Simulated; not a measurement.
Values are calculated unless marked as measured or tabulated.
Ionisation ladder of protactinium, from Pa44+ to Pa65+. Each ion is in the ground configuration listed by NIST, and IE = E(next ion) - E(this ion). Level of theory: scalar-relativistic Kohn-Sham, BLYP, spin-polarised, spherical densities, finite nucleus; open shells are filled with parallel spins first (spin-orbit coupling, left out, can overturn this in heavy ions); Fermi nuclear charge, rms radius 5.6995 fm (a radial shooting solver on a logarithmic mesh with Libxc functionals).

species	configuration	E (hartree)	IE, Delta-SCF (eV)	-e(HOMO) (eV)	HOMO	<r> HOMO (bohr)	IE, NIST (eV)	kind	error (eV)
Pa44+	[Kr] 4d10 4f1	-25974.0186	2121.7	2085.4	4f up	0.302	2130	theory	-8.3
Pa45+	[Kr] 4d10	-25896.0464	2505.8	2473.2	4d	0.324	2483	theory	+22.8
Pa46+	[Kr] 4d9	-25803.9601	2575.0	2542.2	4d down	0.322	2550	theory	+25.0
Pa47+	[Kr] 4d8	-25709.3312	2644.5	2611.6	4d down	0.320	2620	theory	+24.5
Pa48+	[Kr] 4d7	-25612.1458	2714.4	2681.4	4d down	0.318	2696	theory	+18.4
Pa49+	[Kr] 4d6	-25512.3921	2784.6	2751.4	4d down	0.316	2766	theory	+18.6
Pa50+	[Kr] 4d5	-25410.0604	2873.6	2839.4	4d up	0.314	2837	theory	+36.6
Pa51+	[Kr] 4d4	-25304.4594	2946.0	2911.7	4d up	0.312	2968	theory	-22.0
Pa52+	[Kr] 4d3	-25196.1954	3018.8	2984.3	4d up	0.311	3040	theory	-21.2
Pa53+	[Kr] 4d2	-25085.2556	3091.9	3057.3	4d up	0.309	3119	theory	-27.1
Pa54+	[Kr] 4d1	-24971.6295	3165.2	3130.5	4d up	0.307	3193	theory	-27.8
Pa55+	[Kr]	-24855.3104	3568.4	3535.0	4p	0.309	3488	theory	+80.4
Pa56+	[Ar] 3d10 4s2 4p5	-24724.1759	3640.1	3607.0	4p down	0.308	3558	theory	+82.1
Pa57+	[Ar] 3d10 4s2 4p4	-24590.4032	3711.2	3678.5	4p down	0.306	3637	theory	+74.2
Pa58+	[Ar] 3d10 4s2 4p3	-24454.0173	3802.9	3768.6	4p up	0.305	3709	theory	+93.9
Pa59+	[Ar] 3d10 4s2 4p2	-24314.2634	3876.4	3842.3	4p up	0.304	4077	theory	-200.6
Pa60+	[Ar] 3d10 4s2 4p1	-24171.8089	3948.9	3915.4	4p up	0.303	4161	theory	-212.1
Pa61+	[Ar] 3d10 4s2	-24026.6912	4392.3	4358.5	4s	0.290	4370	theory	+22.3
Pa62+	[Ar] 3d10 4s1	-23865.2761	4476.4	4441.7	4s up	0.289	4454	semi-emp.	+22.4
Pa63+	[Ar] 3d10	-23700.7717	7258.2	7179.8	3d	0.135	7181	theory	+77.2
Pa64+	[Ar] 3d9	-23434.0367	7425.1	7346.2	3d down	0.135	7341	theory	+84.1
Pa65+	[Ar] 3d8	-23161.1705	7592.8	7513.5	3d down	0.134	7510	theory	+82.8

Reference values: NIST Atomic Spectra Database (exp. = measured, semi-emp. = semi-empirical, theory = theoretical value adopted there). The ionisation energy per charge of the ion left behind rises most, in proportion, at Pa63+ ([Ar] 3d10), from 71.054 to 113.41 eV. Open shells are spherical and high-spin; term and fine-structure splittings are not resolved. Spin-orbit splitting is averaged out at the scalar-relativistic level.

Run times: 23 timed runs behind this took 0.12 to 0.2 s of wall time each (median 0.17 s), on one thread (processor not recorded).
